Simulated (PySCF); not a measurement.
NICS in rings of unrelated molecules.

Definitions: NICS(0) = −σiso at the ring centroid; NICS(1) = −σiso and NICS(1)zz = −σzz at ±1 Å along the ring normal z. Level: GIAO PBE0/pcSseg-1 (PySCF, non-relativistic, gas phase) on the GFN2-xTB geometries, one conformer each. Atom numbers follow the mapped SMILES.

Problem. Order these rings by mean NICS(1)zz, lowest (most negative) first (ppm).
A. ring C5–C6–O7–Si8–O12 in `[F:1][C:2]([F:3])([F:4])[C@@H:5]1[CH2:6][O:7][Si@@:8]([F:9])([O:10][SiH3:11])[O:12]1`
B. ring C6–C7–C8–C9–C10 in `[CH:1]#[C:2][P@@:3](=[O:4])([O-:5])[C:6]1=[CH:7][CH2:8][CH2:9][CH2:10]1` (charge -1)
C. ring C3–C4–C5–C6 in `[SiH3:1][SiH2:2][CH:3]1[CH2:4][CH2:5][CH2:6]1`
D. ring C3–C4–Si6–C7 in `[CH:1]#[C:2][C@@H:3]1[C:4](=[O:5])[SiH2:6][C@@H:7]1[SiH3:8]`
E. ring C5–C6–P7–C8–P9–C10 in `[CH3:1][O:2][C:3](=[O:4])[c:5]1[cH:6][p:7][cH:8][p:9][cH:10]1`
F. ring C3–C4–C5–C7–C8–P10 in `[CH3:1][O:2][c:3]1[cH:4][c:5]([CH3:6])[cH:7][c:8]([Cl:9])[p:10]1`
G. ring C5–C6–C7–P8–C9–P10 in `[CH3:1][O:2][C:3](=[O:4])[c:5]1[cH:6][cH:7][p:8][cH:9][p:10]1`

Solution. E (-24.9), G (-23.8), F (-22.6), A (-4.8), B (-3.0), D (0.7), C (4.2).

| SMILES | ring | NICS(0) | NICS(1) | NICS(1)zz | HOMA | rms pucker (Å) | ring atoms with four or more neighbours |
| --- | --- | --- | --- | --- | --- | --- | --- |
| COC(=O)c1cpcpc1 | 6-membered ring with 2 P; formal bonds all aromatic | -6.5 | -10.2 | -24.9 | 0.91 | 0.00 | 0 |
| COC(=O)c1ccpcp1 | 6-membered ring with 2 P; formal bonds all aromatic | -6.1 | -9.8 | -23.8 | 0.87 | 0.00 | 0 |
| COc1cc(C)cc(Cl)p1 | 6-membered ring with P; formal bonds all aromatic | -8.6 | -9.9 | -22.6 | 0.88 | 0.00 | 0 |
| FC(F)(F)[C@@H]1CO[Si@@](F)(O[SiH3])O1 | 5-membered ring with 2 O and Si; formal bonds all single | -7.4 | -2.5 | -4.8 | – | 0.07 | 3 |
| C#C[P@@](=O)([O-])C1=CCCC1 | 5-membered carbocycle; formal bonds 1 double, 4 single | -2.7 | -3.3 | -3.0 | – | 0.08 | 3 |
| C#C[C@@H]1C(=O)[SiH2][C@@H]1[SiH3] | 4-membered ring with Si; formal bonds all single | 7.1 | -0.9 | 0.7 | – | 0.10 | 3 |
| [SiH3][SiH2]C1CCC1 | 4-membered carbocycle; formal bonds all single | 0.9 | 0.2 | 4.2 | – | 0.09 | 4 |

NICS(0) gives another order. The isotropic NICS(1) gives another order. HOMA uses Krygowski's 1993 parameters; it is left out where a ring has a four-coordinate atom, a triple bond, no multiple bond or a kind of bond without parameters. NICS(1) and NICS(1)zz are means over the two faces.

Run times: 7 timed runs behind this (PBE0/pcSseg-1 NMR shielding; inputs of 16 to 18 atoms) took 18 s to 2.4 min of wall time each (median 58 s), on one thread of Arm Neoverse N1 or Arm Neoverse V1 (where recorded). Some hosts were shared with other jobs, which can slow a run.
